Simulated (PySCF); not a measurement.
Al(H)2(OH)(HOMe) (CH₇AlO₂), SMILES CO.[AlH2][OH] (of its parts, which are bonded in the computed structure), neutral, multiplicity 1. Atoms are numbered in the order given.

```xyz
11

Al    -1.0804    -0.0065    -0.4327
H     -2.2443    -0.3429     0.6064
H     -1.1155    -0.6598    -1.8907
O     -0.3264     1.5568    -0.2650
H     -0.7529     2.2835     0.1970
C      1.6768    -0.4477     0.8031
O      0.5143    -1.0357     0.1886
H      1.9352    -0.9978     1.7200
H      1.4020     0.5906     1.0207
H      2.5221    -0.4524     0.0994
H      0.7336    -1.8188    -0.3348
```
Charge 0, spin multiplicity 1.

Geometry optimised at B3LYP-D3(BJ)/def2-SVP. The structure was generated by enumeration; whether it is a known compound was not checked.

Computed with IEF-PCM-B3LYP/def2-SVP (PySCF).

The values are the electrostatic part of the solvation free energy, E(continuum) − E(gas) at the gas-phase geometry, in a cavity of scaled van der Waals radii (PySCF's table); cavitation and dispersion terms are not included. A continuum can't describe solvent molecules that bind to the metal. In vacuum the orbital gap is 6.94 eV. The dipole moment in vacuum is 4.28 D.

Computed values in water (ε = 78.36), chlorobenzene (ε = 5.70), ethylethanoate (ε = 5.99):
| solvent | ε | ΔG(elec) (kcal/mol) | dipole (D) | gap (eV) |
|---|---|---|---|---|
| water | 78.36 | -12.1 | 4.99 | 7.93 |
| chlorobenzene | 5.70 | -9.3 | 4.84 | 7.78 |
| ethylethanoate | 5.99 | -9.4 | 4.84 | 7.79 |
